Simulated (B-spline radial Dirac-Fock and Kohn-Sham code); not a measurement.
## Elastic scattering of 145 eV electrons by atomic roentgenium

The computed values come from an atomic code on a B-spline grid: relativistic (Dirac) partial waves in the static field of the Dirac-Fock atom with Furness-McCarthy exchange, without polarisation or absorption potentials. Below a few hundred eV the neglected polarisation potential matters, most of all at small angles.

| θ (°) | dσ/dΩ (Å²/sr) | Sherman function |
| --- | --- | --- |
| 5 | 15.8 | 0.009 |
| 10 | 11.6 | 0.021 |
| 15 | 7.25 | 0.038 |
| 20 | 3.95 | 0.063 |
| 25 | 1.89 | 0.098 |
| 30 | 0.739 | 0.156 |
| 35 | 0.187 | 0.303 |
| 40 | 0.0217 | 0.925 |
| 45 | 0.0725 | 0.067 |
| 50 | 0.187 | 0.020 |
| 55 | 0.254 | 0.028 |
| 60 | 0.230 | 0.030 |
| 65 | 0.144 | -0.006 |
| 70 | 0.0609 | -0.263 |
| 75 | 0.0365 | -0.954 |
| 80 | 0.0835 | -0.624 |
| 85 | 0.166 | -0.384 |
| 90 | 0.226 | -0.298 |
| 95 | 0.221 | -0.284 |
| 100 | 0.152 | -0.337 |
| 105 | 0.0653 | -0.530 |
| 110 | 0.0263 | -0.581 |
| 115 | 0.0767 | 0.068 |
| 120 | 0.207 | 0.121 |
| 125 | 0.357 | 0.117 |
| 130 | 0.442 | 0.118 |
| 135 | 0.406 | 0.133 |
| 140 | 0.257 | 0.174 |
| 145 | 0.0802 | 0.317 |
| 150 | 0.00515 | -0.096 |
| 155 | 0.149 | -0.182 |
| 160 | 0.557 | -0.085 |
| 165 | 1.17 | -0.048 |
| 170 | 1.82 | -0.027 |
| 175 | 2.33 | -0.012 |

The total elastic cross section is 6.73 Å², the first transport cross section 3.35 Å² and the second, weighted with (3/2) sin²θ, 2.48 Å². The mean deflection is ⟨1 − cos θ⟩ = 0.497, and 25 % of the collisions scatter beyond 90°.

On this grid of angles the cross section has minima near 40°, 75°, 110°, 150°, from interference among the few low partial waves with large phase shifts.

Phase shifts modulo π (rad) for κ = −1 to −5: 0.564, 0.868, 1.176, 0.924, -0.742.
